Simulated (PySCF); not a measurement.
Radial density of Pu+ (plutonium, charge +1)

TPSS, [Rn] 5f5 6d1 7s1, one real determinant (an excited configuration). Computed with PySCF 2.14 in cc-pVDZ-X2C, with the spin-free X2C one-electron Hamiltonian (Gaussian nucleus).

```
r (bohr)  4πr²ρ (e/bohr)  4πr²(ρα − ρβ)
  0.0110           132.9         0.0011
  0.0186           120.9         0.0014
  0.0312           170.9         0.0078
  0.0525           169.5         0.0140
  0.0883           158.2         0.1105
   0.149           150.0         0.5858
   0.250           124.4         1.0571
   0.420           71.46         0.0230
   0.707           39.49         2.9184
    1.19           15.90         4.1175
    2.00           5.623         1.5696
    3.36          0.9098         0.6981
    5.66          0.1165         0.1155
    9.52       0.0002061         0.0002
```

Densities and radii are taken from the X2C orbitals without a picture-change correction, which distorts them close to the nucleus.

⟨L²⟩ = 29.98 against 56 for a pure K term, so this real determinant mixes terms. Spin-orbit coupling, absent here, splits the open shell strongly.
